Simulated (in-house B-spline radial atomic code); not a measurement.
Successive ionisation energies of protactinium; each step leads to the configuration of the next row (after the last: [Kr] 4d5). NIST's values go from ground level to ground level; the uncertainty of those that are theory runs from under 0.1 % in few-electron ions to several per cent in heavy many-electron ones. Computed with an all-electron radial atomic-structure program (B-spline basis): non-relativistic Hartree-Fock, average of the configuration, point nuclei.

This level leaves out relativity, spin-orbit splitting included, which matters for heavy ions.

| ion | configuration | ionisation energy (eV) | tabulated value (eV) | tabulated kind | computed minus tabulated (eV) | highest orbital | largest mean radius (bohr) |
| --- | --- | --- | --- | --- | --- | --- | --- |
| Pa40+ | [Kr] 4d10 4f5 | 1847.2 | 1830 | tabulated theory | 17.2 | 4f | 0.35069 |
| Pa41+ | [Kr] 4d10 4f4 | 1919.3 | 1910 | tabulated theory | 9.3 | 4f | 0.34906 |
| Pa42+ | [Kr] 4d10 4f3 | ? | ? | tabulated theory | ? | ? | ? |
| Pa43+ | [Kr] 4d10 4f2 | ? | ? | tabulated theory | ? | ? | ? |
| Pa44+ | [Kr] 4d10 4f1 | 2141.6 | 2130 | tabulated theory | 11.6 | 4f | 0.34416 |
| Pa45+ | [Kr] 4d10 | 2496.7 | 2483 | tabulated theory | 13.7 | 4d | 0.34254 |
| Pa46+ | [Kr] 4d9 | ? | ? | tabulated theory | ? | ? | ? |
| Pa47+ | [Kr] 4d8 | 2636.0 | 2620 | tabulated theory | 16.0 | 4d | 0.33984 |
| Pa48+ | [Kr] 4d7 | 2706.6 | 2696 | tabulated theory | 10.6 | 4d | 0.3385 |
| Pa49+ | [Kr] 4d6 | 2777.7 | 2766 | tabulated theory | 11.7 | 4d | 0.33718 |

(1) Fill in the row of Pa42+.

(2) Fill in the row of Pa43+.

(3) Fill in the row of Pa46+.

## Answers

(1) ionisation energy (eV): 1992.4; tabulated value (eV): 1980; computed minus tabulated (eV): 12.4; highest orbital: 4f; largest mean radius (bohr): 0.34742.

(2) ionisation energy (eV): 2066.5; tabulated value (eV): 2060; computed minus tabulated (eV): 6.5; highest orbital: 4f; largest mean radius (bohr): 0.34579.

(3) ionisation energy (eV): 2566.1; tabulated value (eV): 2550; computed minus tabulated (eV): 16.1; highest orbital: 4d; largest mean radius (bohr): 0.34118.

Cost: 11 timed runs behind this took 0.04 to 0.12 s of wall time each (median 0.06 s), on one thread (processor not recorded).
